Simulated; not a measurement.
Born–Oppenheimer molecular dynamics of BrFGeH₄ (7 atoms, charge 0, multiplicity 1). It starts at the highest image of a converged band. Of that band: Neighbouring images differ by up to 1.3 eV, so the band resolves the path poorly. A vibrational analysis at the climbing image gives one clearly imaginary mode, 1059i cm⁻¹: a first-order saddle point.

Computed with RKS PBE0/def2-mTZVP.

```json
{"ensemble": "NVE (velocity Verlet)", "time step": "0.5 fs", "steps asked": "200", "starting velocities drawn for": "300 K", "seed": "3793"}
```

Frames 0.5 fs apart, positions in Å, forces in eV/Å.

Velocities at 10 fs (Å/ps):

```
Ge 0.14 -0.24 0.30
H -12.79 13.25 -25.96
H 11.63 3.31 -5.81
F 1.36 1.50 -2.20
H -5.86 3.90 4.81
Br -0.32 -0.41 0.49
H -3.26 1.73 8.29
```

```xyz
7
Properties=species:S:1:pos:R:3:forces:R:3 time_fs=10 energy_less_start_eV=0.112 T=127
Ge -0.190 0.091 -0.068 0.92 1.01 0.53
H 0.077 -0.595 1.560 0.07 0.07 -0.57
H 1.301 0.652 -0.081 -0.67 -0.63 -0.19
F -0.860 1.563 -0.783 0.01 -0.53 0.29
H -0.850 -1.114 -0.700 0.22 -0.17 -0.29
Br -2.425 0.209 1.600 -0.47 0.04 0.22
H -0.939 -0.460 1.812 -0.08 0.21 0.01
7
Properties=species:S:1:pos:R:3:forces:R:3 time_fs=10.5 energy_less_start_eV=0.110 T=130
Ge -0.190 0.091 -0.068 1.01 1.07 0.47
H 0.071 -0.588 1.547 0.13 0.05 -0.51
H 1.306 0.653 -0.084 -0.73 -0.65 -0.20
F -0.859 1.564 -0.784 0.01 -0.55 0.31
H -0.853 -1.112 -0.698 0.21 -0.19 -0.31
Br -2.425 0.209 1.600 -0.47 0.03 0.25
H -0.941 -0.459 1.817 -0.16 0.23 -0.01
7
Properties=species:S:1:pos:R:3:forces:R:3 time_fs=11 energy_less_start_eV=0.106 T=137
Ge -0.190 0.090 -0.067 1.07 1.10 0.39
H 0.065 -0.582 1.532 0.19 0.03 -0.44
H 1.310 0.652 -0.087 -0.76 -0.65 -0.21
F -0.858 1.565 -0.785 0.01 -0.56 0.33
H -0.855 -1.111 -0.696 0.20 -0.19 -0.32
Br -2.425 0.209 1.601 -0.47 0.02 0.28
H -0.943 -0.457 1.821 -0.24 0.26 -0.03
7
Properties=species:S:1:pos:R:3:forces:R:3 time_fs=11.5 energy_less_start_eV=0.099 T=147
Ge -0.190 0.090 -0.067 1.11 1.12 0.29
H 0.060 -0.575 1.516 0.25 0.00 -0.36
H 1.311 0.650 -0.091 -0.76 -0.65 -0.23
F -0.858 1.565 -0.786 0.00 -0.57 0.35
H -0.857 -1.110 -0.696 0.20 -0.19 -0.34
Br -2.426 0.209 1.601 -0.47 0.01 0.32
H -0.946 -0.455 1.825 -0.33 0.28 -0.04
7
Properties=species:S:1:pos:R:3:forces:R:3 time_fs=12 energy_less_start_eV=0.090 T=161
Ge -0.190 0.090 -0.067 1.13 1.11 0.18
H 0.055 -0.568 1.499 0.30 -0.02 -0.27
H 1.311 0.646 -0.096 -0.73 -0.63 -0.24
F -0.857 1.566 -0.787 0.00 -0.57 0.38
H -0.858 -1.110 -0.696 0.19 -0.18 -0.34
Br -2.426 0.208 1.601 -0.47 -0.01 0.36
H -0.949 -0.452 1.829 -0.42 0.31 -0.06
7
Properties=species:S:1:pos:R:3:forces:R:3 time_fs=12.5 energy_less_start_eV=0.078 T=179
Ge -0.190 0.090 -0.067 1.13 1.08 0.05
H 0.051 -0.561 1.482 0.34 -0.04 -0.18
H 1.308 0.641 -0.101 -0.68 -0.61 -0.26
F -0.856 1.566 -0.788 -0.01 -0.58 0.40
H -0.859 -1.110 -0.697 0.19 -0.16 -0.35
Br -2.426 0.208 1.601 -0.47 -0.02 0.40
H -0.953 -0.448 1.833 -0.50 0.33 -0.06
7
Properties=species:S:1:pos:R:3:forces:R:3 time_fs=13 energy_less_start_eV=0.065 T=200
Ge -0.189 0.091 -0.067 1.12 1.03 -0.10
H 0.047 -0.554 1.464 0.37 -0.07 -0.07
H 1.305 0.634 -0.107 -0.60 -0.57 -0.28
F -0.856 1.567 -0.789 -0.03 -0.58 0.43
H -0.859 -1.110 -0.699 0.20 -0.13 -0.35
Br -2.426 0.208 1.602 -0.47 -0.03 0.44
H -0.959 -0.444 1.836 -0.59 0.35 -0.07
7
Properties=species:S:1:pos:R:3:forces:R:3 time_fs=13.5 energy_less_start_eV=0.050 T=224
Ge -0.189 0.091 -0.066 1.08 0.96 -0.26
H 0.045 -0.547 1.446 0.40 -0.09 0.04
H 1.300 0.626 -0.114 -0.49 -0.52 -0.30
F -0.855 1.567 -0.789 -0.04 -0.57 0.45
H -0.859 -1.111 -0.702 0.20 -0.10 -0.34
Br -2.427 0.208 1.602 -0.48 -0.04 0.48
H -0.966 -0.438 1.840 -0.67 0.36 -0.07
7
Properties=species:S:1:pos:R:3:forces:R:3 time_fs=14 energy_less_start_eV=0.033 T=249
Ge -0.189 0.091 -0.066 1.03 0.88 -0.44
H 0.043 -0.541 1.428 0.42 -0.11 0.16
H 1.293 0.617 -0.121 -0.37 -0.46 -0.33
F -0.854 1.567 -0.790 -0.06 -0.56 0.48
H -0.858 -1.112 -0.705 0.21 -0.06 -0.33
Br -2.427 0.208 1.603 -0.49 -0.05 0.52
H -0.975 -0.432 1.843 -0.74 0.37 -0.06
7
Properties=species:S:1:pos:R:3:forces:R:3 time_fs=14.5 energy_less_start_eV=0.016 T=275
Ge -0.188 0.091 -0.066 0.97 0.78 -0.62
H 0.043 -0.535 1.411 0.43 -0.13 0.29
H 1.286 0.607 -0.129 -0.22 -0.39 -0.36
F -0.854 1.567 -0.791 -0.08 -0.55 0.51
H -0.857 -1.113 -0.710 0.21 -0.01 -0.32
Br -2.427 0.207 1.603 -0.52 -0.05 0.56
H -0.985 -0.425 1.847 -0.80 0.37 -0.04
7
Properties=species:S:1:pos:R:3:forces:R:3 time_fs=15 energy_less_start_eV=-0.001 T=302
Ge -0.188 0.091 -0.066 0.90 0.67 -0.81
H 0.043 -0.529 1.394 0.44 -0.15 0.41
H 1.278 0.595 -0.138 -0.05 -0.32 -0.40
F -0.853 1.567 -0.792 -0.11 -0.54 0.53
H -0.855 -1.115 -0.715 0.21 0.03 -0.31
Br -2.427 0.207 1.603 -0.56 -0.05 0.59
H -0.998 -0.417 1.850 -0.84 0.36 -0.01
7
Properties=species:S:1:pos:R:3:forces:R:3 time_fs=15.5 energy_less_start_eV=-0.018 T=329
Ge -0.187 0.091 -0.066 0.82 0.56 -1.00
H 0.044 -0.524 1.378 0.44 -0.16 0.53
H 1.270 0.583 -0.148 0.13 -0.25 -0.44
F -0.852 1.567 -0.792 -0.13 -0.53 0.56
H -0.853 -1.116 -0.721 0.22 0.08 -0.30
Br -2.428 0.207 1.603 -0.62 -0.03 0.62
H -1.012 -0.408 1.853 -0.85 0.33 0.03
```

Of the whole run (100 fs, mean temperature of the second half 2296 K): The conserved energy stayed within 0.18 meV per atom of its start (net change -0.094 meV per atom), so the integration is sound. The kinetic energy rose, since the run started high on the potential surface and went downhill. It ends in pieces (BrH + FGeH3), so much of that is their flight and rotation, not heat. A run of 0.1 ps of so small a system gives no equilibrium averages. The orbitals stay closed-shell, which can raise the energy where a bond breaks towards radicals; this wasn't checked here.

The run took 7.7 min on 2 threads of Intel(R) Xeon(R) Platinum 8375C CPU @ 2.90GHz (Ice Lake) (shared host), peak memory 0.25 GiB.
